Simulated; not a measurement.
Reactions of `[InH2][CH2]N1[SiH2][SiH2]1`.

Gas-phase electronic energies from the program, PBE0-D4/def2-TZVP geometries. CCSD(T)/CBS adds triple-zeta CCSD(T) − MP2 to the extrapolated MP2 energy (def2 sets, frozen cores). This one scheme is used for every species, atoms too. Open shells (•) are unrestricted, without spin–orbit coupling. Spin–orbit coupling would lower the free atoms: a little for C, Si; strongly for In. def2 core potentials past Kr. For In outer-core shells are correlated without core-valence functions, so the limit isn't a true one: a few kJ/mol of doubt a bond, and 10 to 20 or more in all where bonds break to atoms. Each species was taken in one conformer, which may not be the lowest.

```csv
reaction,MP2/CBS(def2) (eV),CCSD(T)/CBS(def2) (eV)
`[InH2][CH2]N1[SiH2][SiH2]1` → C• + 8 H• + In• + N• + 2 Si•,40.30,40.26
`[InH2][CH2]N1[SiH2][SiH2]1` + `O[SiH3]` → `[SiH3][O][InH2]` + `CN1[SiH2][SiH2]1`,-0.94,-0.97
`[InH2][CH2]N1[SiH2][SiH2]1` + CH₃OH → `C[O][InH2]` + `CN1[SiH2][SiH2]1`,-0.66,-0.70
`[InH2][CH2]N1[SiH2][SiH2]1` + `N=C(O)O` → `N=C(O)[O][InH2]` + `CN1[SiH2][SiH2]1`,-0.91,-0.95
`[InH2][CH2]N1[SiH2][SiH2]1` → `[CH2]1[SiH2][SiH2][NH][InH]1`,-2.56,-2.50
`[InH2][CH2]N1[SiH2][SiH2]1` + `CC(C)(C)N` → `CC(C)(C)[NH][InH2]` + `CN1[SiH2][SiH2]1`,-0.59,-0.59
`[InH2][CH2]N1[SiH2][SiH2]1` + H₂O → `[OH][InH2]` + `CN1[SiH2][SiH2]1`,-0.67,-0.71
`[InH2][CH2]N1[SiH2][SiH2]1` + `[SiH3][SiH3]` → `[SiH3][SiH2][InH2]` + `CN1[SiH2][SiH2]1`,-0.63,-0.68
`[InH2][CH2]N1[SiH2][SiH2]1` + H₂ → `CN1[SiH2][SiH2]1` + `[InH3]`,-0.30,-0.42
```

Largest T1 diagnostic: 0.017, for `[OH][InH2]`.

Wall-clock times of runs on species here (2 to 18 atoms): PBE0-D4/def2-TZVP relaxation (17 runs), 0.15 to 81 s each on 2 to 4 threads, plus one NVIDIA H100 GPU for 4 of the runs; PBE0-D4/def2-TZVP vibrational analysis (15 runs), 0.15 s to 5.1 min each on 2 to 4 threads, plus one NVIDIA H100 GPU for 2 of the runs. They ran on various AMD EPYC and Arm Neoverse processors (where recorded). Some hosts and some GPUs were shared with other jobs. The program was a development build.
